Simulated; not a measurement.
Computed with an electronic-structure code on PBE0-D4/def2-TZVP structures; ΔE is electronic, products minus reactants. CBS: MP2 limit from def2 TZ/QZ plus the TZ coupled-cluster correction, frozen cores. This one scheme is used for every species. Double bonds are as drawn, so ΔE can hold a change between cis and trans. Functionals use def2-TZVPP. B3LYP here is the variant with VWN-RPA as its local correlation; programs differ in this. One conformer a species, not always the lowest.

Reaction (hydrogenolysis of the Si–N bond): `N[SiH2]/C=C/[SiH3]` + H₂ → `[SiH3]/C=C/[SiH3]` + NH₃

Question: Is it downhill or uphill in electronic energy at CCSD(T)/CBS, and by how much? (Best estimate.)

Answer: Computed: Uphill: ΔE = +7.0 kcal/mol.

Question: What do these levels give: BHLYP-D4, B2PLYP, PBE0, B3LYP, HF/def2-SVP, MP2/def2-SVP? (Estimate.)

Answer: The calculation gave: BHLYP-D4 6.9, B2PLYP 6.3, PBE0 5.2, B3LYP 5.1, HF/def2-SVP 2.1, MP2/def2-SVP 5.6 kcal/mol.

Question: What do rigid-rotor, harmonic-oscillator terms from PBE0-D4/def2-TZVP frequencies (298.15 K, 1 bar) make of the CCSD(T)/CBS value? (Best estimate.)

Answer: Computed: ΔZPE = +3.8 kcal/mol, ΔH = +10.0 kcal/mol, ΔS = 17 J/(mol·K), ΔG = +8.8 kcal/mol.

Largest T1 diagnostic among the species: 0.012.

The D4 term adds +1.9 kcal/mol with B3LYP and +1.1 kcal/mol with PBE0; it sums over pairs of atoms, weighted by their polarisabilities, and B3LYP, whose exchange is more repulsive, gets the larger term. From BLYP to BHLYP (50 % exact exchange), in def2-TZVPP and without D4, ΔE moves by +0.7 kcal/mol. Leaving LDA and LC-ωPBE aside and taking each functional with its dispersion term where it has one, the values, not all of them listed here, spread over 1.5 kcal/mol, from B97M-V to r2SCAN-D4. LDA lies +2.3 kcal/mol from PBE without D4.

Wall-clock times of runs on species here (2 to 14 atoms): PBE0-D4/def2-TZVPP single point (4 runs), 0.05 to 4.2 s each on 2 to 4 threads; LC-wPBE/def2-TZVPP single point (3 runs), 0.75 to 3.4 s each on 2 to 4 threads; B97M-V/def2-TZVPP single point (4 runs), 0.15 to 12 s each on 2 to 4 threads; PBE0-D4/def2-TZVP vibrational analysis (4 runs), 0.15 s to 3.1 min each on 2 to 4 threads, plus one NVIDIA H100 GPU for one of the runs. They ran on AMD EPYC 7R13 or Arm Neoverse V2 (where recorded). Some hosts and some GPUs were shared, so the times are rough. The program was a development build.
